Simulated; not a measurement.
Results of a calculation; reference values are marked as such.
Initial-state core-level shifts of the uranium ion U+ when its valence configuration changes from [Rn] 5f3 7s2. Code: a radial shooting solver on a logarithmic mesh with Libxc functionals. Model: scalar-relativistic Kohn-Sham, PBEsol, spin-polarised, spherical densities, finite nucleus; open shells are filled with parallel spins first (spin-orbit coupling, left out, can overturn this in heavy ions); Fermi nuclear charge, rms radius 5.8571 fm. Shifts are changes of the shell-averaged eigenvalues in eV (positive: less bound); the change of the density at the nucleus, which sets a Mossbauer isomer shift, is in e/bohr^3, on a base of 6.757e+06.

valence,2p,3p,5p,6p,density at nucleus
5f4 7s1,+5.537,+5.797,+5.639,+3.513,-280.9
5f2.5 7s2 7p0.5,-3.858,-4.022,-3.875,-2.497,+82.8
5f4 6d1,+6.612,+6.842,+6.700,+4.609,-453.8
5f3.5 6d0.5 7s1,+3.564,+3.684,+3.595,+2.474,-239.1
5f2 7s2 7p1,-7.900,-8.247,-7.905,-4.997,+174.0
5f2 6d1 7s2,-4.888,-5.266,-4.959,-2.309,+122.5
5f3 6d1 7s1,+1.431,+1.392,+1.400,+1.400,-193.1
5f3.5 6d1.5,+4.753,+4.846,+4.767,+3.642,-421.9
5f2 6d3,-1.740,-2.170,-1.888,+0.550,-304.3

Run times: 10 timed runs behind this needed 0.42 to 0.47 s of wall time each (median 0.45 s), on one thread (processor not recorded).
